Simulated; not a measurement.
One change: `OCO[SiH2]S` becomes `OC[O][Zn][Br]`.

PBE0-D4/def2-TZVP geometries, multiplicity 1. Each molecule was computed in one conformer, which needn't be the lowest.

Scalar relativity is left out up to krypton.

| property | `OCO[SiH2]S` |
| --- | --- |
| HOMO energy (B3LYP/def2-TZVPP) / eV | -7.34 |
| HOMO energy (PBE/def2-TZVPP) / eV | -6.35 |
| HOMO–LUMO gap (B3LYP/def2-TZVPP) / eV | 7.40 |
| LUMO energy (ωB97M-V/def2-TZVPP) / eV | 2.03 |
| HOMO energy (PBE0/def2-TZVPP) / eV | -7.60 |
| LUMO energy (PBE0/def2-TZVPP) / eV | 0.37 |

What does the change do to each property? (Best estimate.)

The calculation gave: 
```json
{"property": "HOMO energy (B3LYP/def2-TZVPP) / eV", "`OC[O][Zn][Br]`": "-7.41", "shift": "-0.07"}
{"property": "HOMO energy (PBE/def2-TZVPP) / eV", "`OC[O][Zn][Br]`": "-6.14", "shift": "0.21"}
{"property": "HOMO–LUMO gap (B3LYP/def2-TZVPP) / eV", "`OC[O][Zn][Br]`": "6.27", "shift": "-1.13"}
{"property": "LUMO energy (ωB97M-V/def2-TZVPP) / eV", "`OC[O][Zn][Br]`": "0.85", "shift": "-1.18"}
{"property": "HOMO energy (PBE0/def2-TZVPP) / eV", "`OC[O][Zn][Br]`": "-7.63", "shift": "-0.03"}
{"property": "LUMO energy (PBE0/def2-TZVPP) / eV", "`OC[O][Zn][Br]`": "-0.81", "shift": "-1.18"}
```

B3LYP here is the variant with VWN-RPA as its local correlation; programs differ in this.

Spin–orbit coupling is left out; it splits and shifts lone-pair levels of the heavy atoms by tenths of an eV.

Positive LUMOs are unbound, so they and the gaps depend on the basis.

Wall-clock times of runs on species here (8 to 11 atoms): PBE0-D4/def2-TZVPP single point (2 runs), 3 to 6 s each; B97M-V/def2-TZVPP single point, 15 s; wB97M-V/def2-TZVPP single point (2 runs), 11 to 20 s each; PBE0-D4/def2-TZVP relaxation (2 runs), 2.1 to 2.3 min each; PBE0-D4/def2-TZVP vibrational analysis, 3.6 min. They ran on 4 threads of Arm Neoverse V1 or Arm Neoverse V2. The hosts were shared, so the times are rough. The program was a development build.
